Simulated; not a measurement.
Question: Coulomb parameter of the 4f shell of the terbium ion Tb+ in the model configuration [Xe] 4f7 5d2 6s1, as a second difference U = [E(n + 0.5) + E(n - 0.5) - 2 E(n)] / (0.5)^2 with all orbitals relaxed. "Bare": the charge of the atom changes with n. "Screened": the 5d shell takes up the change at fixed total charge, which measures U(4f,4f) + U(5d,5d) - 2 U(4f,5d). Method: Dirac Kohn-Sham, PBE, spin-unpolarised, spherical densities, finite nucleus; open shells are shared between the two j in proportion to 2j + 1; Fermi nuclear charge, rms radius 5.06 fm; computed with a radial shooting solver on a logarithmic mesh with Libxc functionals. Estimate both.

Answer: U(bare) = 16.639 eV, U(screened by 5d) = 5.831 eV, against the Slater integral F0(4f,4f) = 31.658 eV with frozen orbitals.

Cost: 5 timed runs behind this took 0.22 to 0.24 s of wall time each (median 0.23 s), on one thread (processor not recorded).
